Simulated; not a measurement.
The numbers below are computed, except where a source is named.
Species: the fluorine ion F4+. Configuration: [He] 2s2 2p1 (the NIST ground configuration).

Level of theory: non-relativistic Kohn-Sham, exchange-only B88, spin-polarised, spherical densities, point nucleus; open shells are filled with parallel spins first (a radial shooting solver on a logarithmic mesh with Libxc functionals).

Energy parts (eV):
total: -2506.165
kinetic: 2506.165
electron-nucleus: -5487.060
Hartree: 680.418
exchange: -205.688

Orbitals (lengths in bohr, moments of r in powers of bohr; r(90%) holds 90 % of the orbital's charge):
orbital,occ.,eigenvalue (eV),<1/r>,r(90%),<r^2>,<r^4>
1s up,1,-776.5455,8.624,0.315,0.04184,0.004549
1s down,1,-775.0284,8.638,0.314,0.04163,0.004497
2s up,1,-117.1386,1.750,1.29,0.8229,1.172
2s down,1,-113.2901,1.723,1.31,0.8443,1.240
2p up,1,-100.1232,1.670,1.25,0.7212,1.038
2p down,0,-95.8866,1.647,1.28,0.7492,1.130

The highest occupied level is 2p up at -100.12 eV. The spin density at the nucleus is -0.0493 e/bohr^3 (1s -0.6487, 2s 0.5995), a Fermi contact field of -2.58 T. For comparison, the ionisation energy in NIST's Atomic Spectra Database is 114.25 eV (semi-empirical). In exact Kohn-Sham theory the highest level is minus the ionisation energy, but local and semilocal functionals leave it too shallow, through self-interaction and a potential that decays too fast; potentials with the right tail come closer.

Run on one thread of a shared host, so times are rough (Arm Neoverse N1): 0.09 s of CPU time, 0.09 s wall, 13 iterations on 2476 mesh points.
